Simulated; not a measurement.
`O[SiH]1C[CH2][AlH]1`. Total charge 0; spin multiplicity 1. All single points use the PBE0-D4/def2-TZVP geometry. It is one conformer, not always the lowest.

```xyz
12

O    -0.056   -2.373   -0.153
Si    0.311   -1.016    0.737
C     0.861    0.480   -0.315
C    -0.458    1.208   -0.695
Al   -1.551    0.554    0.823
H     0.677   -2.940   -0.400
H     1.338   -1.387    1.763
H     1.502    0.252   -1.174
H     1.455    1.110    0.360
H    -0.337    2.275   -0.898
H    -0.876    0.764   -1.609
H    -2.865    1.073    1.560
```

Question: What is the dipole moment at r2SCAN/def2-TZVPP? (An estimate is asked.)

Answer: Computed: 1.00 D, with components (0.91, 0.15, -0.37) D in this frame, pointing from negative to positive charge.

Question: And with PBE, B3LYP, ωB97M-V? (Estimate.)

Answer: The calculation gave: PBE 1.03 D, B3LYP 0.91 D, ωB97M-V 0.86 D.

Question: Give the Mulliken charges with r2SCAN, PBE, ωB97M-V in def2-TZVPP. (Best estimate.)

Answer: The calculation gave: 
| atom | r2SCAN | PBE | ωB97M-V |
| --- | --- | --- | --- |
| O1 | -0.43 | -0.37 | -0.39 |
| Si2 | 0.32 | 0.25 | 0.30 |
| C3 | -0.16 | -0.19 | -0.31 |
| C4 | -0.30 | -0.29 | -0.39 |
| Al5 | 0.43 | 0.31 | 0.36 |
| H6 | 0.19 | 0.18 | 0.17 |
| H7 | -0.13 | -0.10 | -0.07 |
| H8 | 0.04 | 0.07 | 0.09 |
| H9 | 0.06 | 0.09 | 0.12 |
| H10 | 0.05 | 0.08 | 0.10 |
| H11 | 0.06 | 0.08 | 0.11 |
| H12 | -0.15 | -0.10 | -0.09 |

B3LYP here is the variant with VWN-RPA as its local correlation; programs differ in this.

Wall-clock times of runs on this molecule (12 atoms): PBE0-D4/def2-TZVPP single point, 5.5 s; B97M-V/def2-TZVPP single point, 12 s; wB97M-V/def2-TZVPP single point, 17 s; PBE0-D4/def2-TZVP relaxation, 46 s; PBE0-D4/def2-TZVP vibrational analysis, 3.5 min. They ran on 4 threads of Arm Neoverse V1 (where recorded). Some hosts were shared with other jobs. The program was a development build.
